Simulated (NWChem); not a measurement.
System: BPH₆; SMILES of its parts B.P

The following NWChem deck was run.

```
start job
memory heap 200 mb stack 900 mb global 1100 mb
geometry units angstroms noautosym nocenter noautoz
  B      0.000000     0.000000    -1.369523
  H      0.767624     0.913046    -1.660165
  H      0.406910    -1.121305    -1.660165
  H     -1.174533     0.208258    -1.660165
  P      0.000000     0.000000     0.552373
  H      1.236461    -0.219223     1.235327
  H     -0.808083    -0.961195     1.235327
  H     -0.428378     1.180418     1.235327
end
basis spherical
  * library def2-svp
end
dft
  xc pbe0
  iterations 150
end
property
  shielding 4 1 2 5 6
end
task dft property
```

Structure relaxed at the PBE-D3(BJ)/def2-SVP level.

GIAO values for the isolated, static molecule; σ is the absolute isotropic shielding.

Atoms are numbered as in the input.

Question: Give the results of this calculation. (PBE0/def2-SVP, GIAO.) Quantities: basis functions; σ B1 (ppm); σ H2 (ppm); σ P5 (ppm); σ H6 (ppm).

Answer: 
```json
{
 "number_of_basis_functions": "62",
 "σ B1 (ppm)": "159.4",
 "σ H2 (ppm)": "30.13",
 "σ P5 (ppm)": "523.4",
 "σ H6 (ppm)": "27.11"
}
```
